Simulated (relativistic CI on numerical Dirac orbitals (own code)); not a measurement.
# Ac⁵⁴⁺: q coefficients and field-shift factors

Computed by Dirac-Coulomb-Breit CI, orbitals from a KLI potential per configuration, derivatives by finite differences, unscaled Slater integrals, QED left out (own radial code, finite nucleus).

CI space (outside the closed core [Ar] 3d10): 4s²4p⁵, 4s4p⁶, 4s²4p⁴4d, 4s²4p⁴4f, 4s4p⁵4d, 4s4p⁵4f. Double excitations out of closed p, d and f shells are left out; levels of such configurations are missing from the list, as are those of other unlisted configurations, and high levels can miss mixing partners.

With x = (α/α₀)² − 1 an excitation energy changes as ω = ω₀ + qx; K = 2q/ω₀ is the relative enhancement. Terms are leading LS components, so labels can repeat. The field-shift factor is F = δν/δ⟨r²⟩ for the transition from the lowest level.

Lowest level 4s²4p⁵ ²P°3/2.

| Level | ω₀ (cm⁻¹) | q (cm⁻¹) | F (GHz/fm²) |
| --- | --- | --- | --- |
| 4s²4p⁴4d ⁴D3/2 | 1657021 | 104000 | 50.1 |
| 4s²4p⁴4d ⁴D5/2 | 1689804 | 116200 | 49.6 |
| 4s²4p⁴4d ⁴P1/2 | 1695514 | 117700 | 16.8 |
| 4s²4p⁴4d ²F7/2 | 1707861 | 103800 | 47.6 |
| 4s²4p⁴4d ²D3/2 | 1803157 | 113500 | 50.8 |
| 4s²4p⁵ ²P°1/2 | 2040382 | 2.756e+06 | -1090 |
| 4s²4p⁴4d ²F7/2 | 2084093 | 539400 | 72.8 |
| 4s²4p⁴4d ⁴F9/2 | 2092915 | 537500 | 71.8 |
| 4s²4p⁴4d ²P1/2 | 2141366 | 578500 | -81.6 |
| 4s²4p⁴4d ²D5/2 | 2239639 | 543300 | 78.5 |
| 4s²4p⁴4d ²P3/2 | 2303461 | 561100 | 69.7 |
| 4s²4p⁴4d ²D5/2 | 2340244 | 567600 | 60.7 |
| 4s4p⁶ ²S1/2 | 3290292 | 2.999e+06 | -8890 |
| 4s²4p⁴4d ⁴D1/2 | 3643867 | 2.866e+06 | -1080 |
| 4s²4p⁴4d ⁴F3/2 | 3698666 | 2.868e+06 | -1030 |
| 4s²4p⁴4d ⁴F5/2 | 3736062 | 2.857e+06 | -1030 |
| 4s²4p⁴4d ²G7/2 | 3746654 | 2.857e+06 | -1030 |
| 4s²4p⁴4d ²D5/2 | 3935784 | 2.843e+06 | -1010 |
| 4s²4p⁴4d ²P3/2 | 3942927 | 2.859e+06 | -1010 |
| 4s²4p⁴4d ²P1/2 | 3961138 | 2.879e+06 | -1950 |
| 4s²4p⁴4f ²F°5/2 | 4081809 | 608600 | -100 |
| 4s²4p⁴4d ⁴D7/2 | 4094045 | 3.298e+06 | -1000 |
| 4s²4p⁴4f ²D°3/2 | 4102827 | 606500 | -82.7 |

At this charge energies of transitions that change n are usually good to better than 1 %, and those within a shell (Δn = 0) to a few per cent.

(1) Which transition from the lowest level has the largest |K|?

Results:

(1) 4s²4p⁵ ²P°1/2 at 2040382 cm⁻¹, K = 2.7.
